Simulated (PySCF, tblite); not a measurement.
Isomers of C5H11Si2 (doublet state), one GFN2-xTB conformer each. Single-point energies are computed at B3LYP/pcH-1 (PySCF, gas phase, no added dispersion term), electronic only. GFN2-xTB treats the open shell by occupation alone, and not every SCF solution was tested for stability.

```
                      SMILES  GFN2-xTB relative energy (kcal/mol)
   C=C(C)[Si@H]1[CH][SiH2]C1                                  0.0
[H]/[C]=C(/C)[SiH]1C[SiH2]C1                                  7.8
```

Conformers: `[CH2:1]=[C:2]([CH3:3])[Si@H:4]1[CH:5][SiH2:6][CH2:7]1` (doublet state) with C1–C2–Si4–C5 137°; `[H]/[C:1]=[C:2](/[CH3:3])[SiH:4]1[CH2:5][SiH2:6][CH2:7]1` (doublet state) with C1–C2–Si4–C5 130°, C2–Si4–C5–Si6 107°, Si4–C5–Si6–C7 6°, C5–Si6–C7–Si4 -6°, C2–Si4–C7–Si6 -107°.

**Question.** What does B3LYP/pcH-1 give for the same structures?

**Answer.** 
```tsv
SMILES	B3LYP/pcH-1 E (Eh)	B3LYP/pcH-1 (kcal/mol)	GFN2-xTB (kcal/mol)	point group
C=C(C)[Si@H]1[CH][SiH2]C1	-776.10883	0.0	0.0	–
[H]/[C]=C(/C)[SiH]1C[SiH2]C1	-776.09246	10.3	7.8	–
```

Both levels put the same isomer lowest. 

**Question.** What happens when harmonic zero-point energies from GFN2-xTB frequencies are added?

**Answer.** 
| SMILES | ZPE (kcal/mol) | electronic (kcal/mol) | with ZPE (kcal/mol) |
| --- | --- | --- | --- |
| C=C(C)[Si@H]1[CH][SiH2]C1 | 83.7 | 0.0 | 0.0 |
| [H]/[C]=C(/C)[SiH]1C[SiH2]C1 | 83.8 | 10.3 | 10.4 |

The zero-point energies span 0.1 kcal/mol. The order is unchanged.

Wall times with 18 atoms in the input: PySCF (2 runs), 1.7 to 2.2 min each. They ran on one thread of AMD EPYC or Arm Neoverse V2. The hosts were shared with other jobs.
